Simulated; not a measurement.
Species: Se I. Configuration: [Ar] 3d10 4s2 4p4. Method: scalar-relativistic Kohn-Sham, exchange-only PBE, spin-polarised, spherical densities, finite nucleus; open shells are filled with parallel spins first; Fermi nuclear charge, rms radius 4.14 fm; computed with a radial shooting solver on a logarithmic mesh with Libxc functionals.

Normalised radial functions P(r) = r R(r), r in bohr:

```
   r/bohr * 3d down, o 4s down (the largest magnitude, 1.25, reaches the edge; | marks zero, & curves that meet)
 0.002569                             *o
 0.003372                             *o
 0.004461                             *o
 0.005855                             * o
 0.007686                             * o
  0.01017                             * o
  0.01335                             *  o
  0.01752                             *  o
  0.02318                             *  o
  0.03043                             *  o
  0.04026                             |*o
  0.05285                             o*
  0.06936                           o | *
  0.09178                         o   |   *
   0.1205                        o    |      *
   0.1581                        o    |          *
   0.2092                           o |               *
   0.2746                             |  o                  *
   0.3634                             |       o                 *
   0.4769                             |       o                  *
    0.626                             |  o                    *
   0.8283                       o     |                  *
    1.087               o             |           *
    1.439           o                 |     *
    1.888             o               |  *
    2.478                  o          |*
    3.279                       o     *
    4.304                           o *
     5.65                            o*
    7.475                             &
```

3d down: eigenvalue -51.794 eV, 0 radial nodes, <r> = 0.630 bohr, 90 % of the charge inside 1.05 bohr. 4s down: eigenvalue -15.287 eV, 3 radial nodes at r = 0.0565, 0.232, 0.700 bohr, <r> = 1.80 bohr, 90 % of the charge inside 2.71 bohr.

Cost: the run behind this took 0.26 s of wall time on one thread (processor not recorded).
